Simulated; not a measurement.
C4H8Br2MnN2⁺, that is Mn(dadMe)Br2 with one electron fewer. Charge 1, multiplicity 5. Geometry PBE-D4/def2-SVP, that of the neutral sextet; atoms count from 1.

```xyz
17

Mn   -0.243   -0.641   -1.382
N     1.191    0.536   -0.338
C     2.522    0.847   -0.814
C     0.863    0.727    0.911
C    -0.464    0.314    1.337
N    -1.156   -0.446    0.532
C    -2.514   -0.829    0.853
H     2.966   -0.080   -1.234
H     3.182    1.256   -0.019
H     2.455    1.575   -1.650
H     1.561    1.189    1.638
H    -0.862    0.648    2.317
H    -2.861   -0.419    1.825
H    -3.177   -0.474    0.035
H    -2.592   -1.936    0.868
Br    1.162   -2.397   -2.138
Br   -2.030    0.130   -2.740
```

The charge 1 quintet is spin-contaminated (final ⟨S²⟩ up to 6.42, 6.00 for a pure state).

Problem. Estimate the Mulliken populations from the PBE0/def2-TZVP orbitals of the program.

Solution. 
```csv
atom,charge (e),spin (α − β),d electrons
Mn1,0.59,4.48,5.27
N2,-0.11,-0.04,–
C3,-0.29,0.00,–
C4,0.04,0.03,–
C5,0.04,0.03,–
N6,-0.10,-0.04,–
C7,-0.29,0.00,–
H8,0.20,0.00,–
H9,0.16,0.00,–
H10,0.19,0.00,–
H11,0.19,0.00,–
H12,0.19,0.00,–
H13,0.16,0.00,–
H14,0.20,0.00,–
H15,0.19,0.00,–
Br16,-0.17,-0.23,–
Br17,-0.17,-0.23,–
```
Mulliken values depend strongly on the basis.

Problem. Where does the spin sit?

Solution. Summed by element: Mn 4.48, N -0.08, C 0.06, H 0.00, Br -0.46, of 4 unpaired in all. Largest on single atoms: Mn1 4.48, Br16 -0.23, Br17 -0.23.

Problem. And the Mayer bond orders between heavy atoms (over 0.3)?

Solution. Mn1–N2 0.51 (2.13 Å); Mn1–N6 0.51 (2.13 Å); Mn1–Br16 1.04 (2.37 Å); Mn1–Br17 1.03 (2.37 Å); N2–C3 0.91 (1.45 Å); N2–C4 1.69 (1.31 Å); C4–C5 1.10 (1.45 Å); C5–N6 1.69 (1.31 Å); N6–C7 0.91 (1.45 Å).
